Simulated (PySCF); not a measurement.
Computed spectra and the visible range. Vertical TDDFT excitations of isolated species (PySCF; the level stands beside each; core orbitals frozen in the response), one conformer each, no solvent.

1. `C=CCC(=O)[SiH2]CCl`
2. `C=C1C[C@@H](CCl)[C@H]1F`
3. `Cc1ccc(C#N)n1C`
4. `[C@H]1([SiH2]N[SiH2][C@H]1F)C#C`
5. `O=S1(=O)OCOC1=S`
6. `C#C[C@@H](C#N)C1CNC1`
7. `C(C(Cl)(Cl)Cl)(CC)=C=O`
8. `P#Cn1cccc1`
9. `[C@@H]12C[C@@]2(O)[C@@H]1OC(F)(F)F`

**Question.** For which of them does the calculation put a singlet between 380 and 750 nm?

**Answer.** 5.

1. (B3LYP/def2-SVPD on a GFN2-xTB geometry) 370 nm (f 0.003); 232 nm (f 0.015); 228 nm (f 0.021); 221 nm (f 0.047); 213 nm (f 0.001). No computed singlet lies in the visible range (380 to 750 nm); the lowest, at 370 nm, stands 0.09 eV above its violet end (3.26 eV); a Tamm–Dancoff triplet lies at 451 nm, without intensity as long as spin–orbit coupling is left out.
2. (B3LYP/def2-SVPD on a GFN2-xTB geometry) 195 nm (f 0.125); 189 nm (f 0.012); 184 nm (f 0.076); 181 nm (f 0.015); 173 nm (f 0.064).
3. (CAM-B3LYP/def2-SVPD on a GFN2-xTB geometry) 228 nm (f 0.375); 214 nm (f 0.000); 205 nm (f 0.000); 200 nm (f 0.059); 181 nm (f 0.001).
4. (CAM-B3LYP/def2-SVPD on a GFN2-xTB geometry) 199 nm (f 0.005); 194 nm (f 0.000); 184 nm (f 0.015); 179 nm (f 0.001); 175 nm (f 0.002).
5. (CAM-B3LYP/def2-SVPD on a GFN2-xTB geometry) 405 nm (f 0.000); 229 nm (f 0.209); 200 nm (f 0.002); 190 nm (f 0.007); 179 nm (f 0.105). S1 lies in the visible range (380 to 750 nm), at 405 nm, dark in the vertical dipole picture (f under 0.0005); light of that wavelength is violet, and its complementary colour is yellow-green; a Tamm–Dancoff triplet lies at 469 nm, without intensity as long as spin–orbit coupling is left out.
6. (CAM-B3LYP/def2-SVPD on a GFN2-xTB geometry) 201 nm (f 0.000); 188 nm (f 0.000); 180 nm (f 0.001); 179 nm (f 0.002); 177 nm (f 0.002).
7. (PBE0/def2-SVPD on a GFN2-xTB geometry) 352 nm (f 0.001); 236 nm (f 0.002); 218 nm (f 0.003); 214 nm (f 0.000); 208 nm (f 0.137). No computed singlet lies in the visible range (380 to 750 nm); the lowest, at 352 nm, stands 0.26 eV above its violet end (3.26 eV); a Tamm–Dancoff triplet lies at 395 nm, without intensity as long as spin–orbit coupling is left out.
8. (wB97X-D/def2-SVPD on a GFN2-xTB geometry) 342 nm (f 0.000); 281 nm (f 0.102); 250 nm (f 0.000); 242 nm (f 0.031); 239 nm (f 0.000). No computed singlet lies in the visible range (380 to 750 nm); the lowest, at 342 nm, stands 0.36 eV above its violet end (3.26 eV); a Tamm–Dancoff triplet lies at 383 nm, without intensity as long as spin–orbit coupling is left out.
9. (CAM-B3LYP/def2-SVPD on a PBE0-D3(BJ)/def2-SVP geometry) 186 nm (f 0.018); 175 nm (f 0.010); 170 nm (f 0.024); 167 nm (f 0.019); 154 nm (f 0.061).

Wall time of the runs: TDDFT wB97X-D/def2-SVPD (11 atoms), 20 s; TDDFT B3LYP/def2-SVPD (2 runs, 16 to 17 atoms), 98 s to 2.8 min each; TDDFT PBE0/def2-SVPD (14 atoms), 2.2 min; TDDFT CAM-B3LYP/def2-SVPD (5 runs, 10 to 17 atoms), 75 s to 3.4 min each. They ran on one thread of various Arm Neoverse and Intel Xeon processors (where recorded). This isn't a like-for-like benchmark. Some hosts were shared with other jobs, which can slow a run.
